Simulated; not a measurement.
Reactions of CH₈Al₂SSi (`C[SiH2][AlH][S][AlH2]`).

Program: an electronic-structure code. Geometries: PBE0-D4/def2-TZVP. ΔE: electronic, gas phase. CCSD(T)/CBS adds triple-zeta CCSD(T) − MP2 to the extrapolated MP2 energy (def2 sets, frozen cores). This one scheme is used for every species. Triplets are unrestricted, without spin–orbit coupling. def2 core potentials past Kr. For As, Sn outer-core shells are correlated without core-valence functions, which leaves a few kJ/mol of doubt a bond. Scalar relativity is left out up to krypton. One conformer a species, not always the lowest. Close contacts that the SMILES don't draw, and that count in the energies: H···Al 2.01 Å in `[AlH2][S][AlH][SiH3]`.

(1) Order these by ΔE at CCSD(T)/CBS, lowest first. (Best estimate.)
A. `C[SiH2][AlH][S][AlH2]` + `BC` → `C[BH][AlH][SiH2]C` + `[AlH2][SH]`
B. `C[SiH2][AlH][S][AlH2]` + `[SnH4]` → `C[SiH2][AlH][SnH3]` + `[AlH2][SH]`
C. `C[SiH2][AlH][S][AlH2]` + silanol → `C[SiH2][AlH][O][SiH3]` + `[AlH2][SH]`
D. `C[SiH2][AlH][S][AlH2]` + `N[SiH3]` → `C[SiH2]N[SiH3]` + `[AlH2][S][AlH2]`
E. `C[SiH2][AlH][S][AlH2]` → `[AlH2][S][AlH][SiH3]` + `[CH2]` (triplet)
F. `C[SiH2][AlH][S][AlH2]` + H₂ → `[AlH2][S][AlH2]` + `C[SiH3]`
G. `C[SiH2][AlH][S][AlH2]` + `O[AsH2]` → `C[SiH2][AsH]O` + `[AlH2][S][AlH2]`

Largest T1 diagnostic: 0.013, for `[SnH4]`.

## Answers

(1) D (-56.7 kJ/mol), C (-36.0 kJ/mol), G (-23.2 kJ/mol), F (-14.8 kJ/mol), B (+77.3 kJ/mol), A (+161.0 kJ/mol), E (+466.6 kJ/mol).

Wall times of runs on species here (2 to 15 atoms): PBE0-D4/def2-TZVP relaxation (17 runs), 0.15 s to 2.5 min each; PBE0-D4/def2-TZVP vibrational analysis (13 runs), 0.15 s to 4.6 min each. They ran on 2 to 4 threads of various AMD EPYC, Arm Neoverse and Intel Xeon processors (where recorded). Some hosts were shared with other jobs. The program was a development build.
